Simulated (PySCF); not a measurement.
## AtO⁺ at PBE

Computed with PBE; PySCF, scalar-relativistic core potentials, basis sets At def2-SVP with ECP60, O def2-SVP.

For AtO⁺, the state is ³Σ⁻ (triplet), unpaired electrons π ↑↑. The bond length is 1.974 Å. The harmonic wavenumber is 694 cm⁻¹, the force constant is 4.22 mdyn/Å and the rotational constant Be is 0.2912 cm⁻¹. The anharmonicity ωexe is 3.12 cm⁻¹. The vibration–rotation constant αe is 0.00170 cm⁻¹. The bond order (Mayer) is 1.99 and the dipole moment (positive dipole points towards O; it is taken about the centre of mass and depends on that origin) is -1.77 D.

Spin–orbit coupling is left out, which matters for elements this heavy, above all for dissociation energies. The state was picked by a PBE0 search and need not be the measured ground state.
